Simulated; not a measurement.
PBE against CCSD(T) for [ZnCl]+. Each level is taken at its own relaxed geometries (where no basis is named, def2-TZVP; correlated levels with the program's default frozen cores; DFT functionals carry a dispersion term only where D3 is named; B3LYP without a tag has the VWN-RPA local term).

The structure compared is the lowest at CCSD(T) among those that both levels reach and that pass the checks made (modes over 15 cm⁻¹, clear bonding, no singlet with degenerate open orbitals and, where defined, T1 under 0.022 for singlets or 0.03 for open shells and <S²> within 0.1 of the pure value). Its geometry at PBE:

```xyz
2

Zn    -0.5960    -0.6135    -0.5803
Cl     0.5960     0.6135     0.5803
```
Charge +1, spin multiplicity 1.

```csv
quantity,B3LYP/6-31G*,PBE,r2SCAN,B3LYP (VWN5),PBE0,MP2/6-31G*,CCSD(T)
triplet above singlet (kcal/mol),46.6,44.8,-,40.3,43.4,45.1,___
mean Cl–Zn bond of the singlet (Å),2.050,2.067,2.046,2.073,2.054,2.041,___
highest mode of the singlet (cm⁻¹),452,438,464,440,460,473,___
```

Task: Estimate the withheld CCSD(T) values from the levels shown.

Result: 
- triplet above singlet (kcal/mol), CCSD(T): 45.5
- mean Cl–Zn bond of the singlet (Å), CCSD(T): 2.065
- highest mode of the singlet (cm⁻¹), CCSD(T): 455

PBE − CCSD(T): triplet above singlet (kcal/mol) -0.6; mean Cl–Zn bond of the singlet (Å) +0.002; highest mode of the singlet (cm⁻¹) -17.

A dash: that level gave no like point that passes the checks.

Energy differences are electronic, without zero-point terms. Open shells are unrestricted. Singlets are restricted at MP2/6-31G*. Singlets are unrestricted at B3LYP/6-31G*, PBE, B3LYP (VWN5), PBE0, CCSD(T), r2SCAN. CCSD(T) started from a stationary point reached with PBE0/def2-TZVP. The multiplicity alone is fixed; the levels may sit in different spatial states. 

CCSD(T) is a level with limits of its own, so these are differences from it and not errors. Atoms up to krypton are treated without relativity. Differences are taken before rounding.
Like structures have the same bonds, angles within 12° and torsions within 30°; open shells and d-metal species must also agree within 0.045 Å and 12 % in the top mode, and such a diatomic may not be both longer by over 0.015 Å and stiffer by over 3 % at one level, to screen out the grossest mismatches of electronic state.
MP2/6-31G*, CCSD(T): Frozen core orbitals: 10, fewer than the noble-gas cores hold.
Bonds are judged by distance (1.2 times the sum of covalent radii, 1.32 for bridging hydrogen, 1.5 where pieces are held stiffly; atoms across a flat four-ring of two O, N, S or halogen bridges, and doubly bridged s-block atoms, are not joined).
